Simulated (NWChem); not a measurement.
Species: CH7BO; SMILES of its parts B.CO

```xyz
10

B     -0.2553     1.4124     0.0115
H     -0.9113     1.3710    -1.0232
H     -0.9208     1.4135     1.0324
H      0.6689     2.2081    -0.0051
C     -0.2941    -1.1946    -0.0211
O      0.5251    -0.0322     0.0612
H     -0.8831    -1.1916    -0.9506
H     -0.9750    -1.1529     0.8367
H      0.3366    -2.0920     0.0453
H      1.1877    -0.0286    -0.6412
```
Atoms are numbered in this order, from 1.

All runs: NWChem. Pople sets run with spherical d functions. The geometry was optimised at PBE0/def2-SVP. GIAO values for the isolated, static molecule; σ is the absolute isotropic shielding, δ = σ(reference) − σ with the isolated reference molecule computed at the same levels (11B: boron trifluoride, 13C: tetramethylsilane, 1H: tetramethylsilane, 17O: water).

```
level                                 δ B1 (ppm)  δ H2 (rotor mean) (ppm)  δ C5 (ppm)  δ O6 (ppm)  δ H7 (rotor mean) (ppm)  δ H10 (ppm)
------------------------------------  ----------  -----------------------  ----------  ----------  -----------------------  -----------
B3LYP/6-311G**                              -8.8                     3.33        59.5        29.9                     3.60         1.61
LDA (Slater exchange, VWN5)/pcSseg-1       -11.3                     3.53        63.5        29.8                     3.65         1.73
BHandHLYP/pcSseg-1                         -11.0                     3.04        58.3        15.9                     3.59         1.81
```
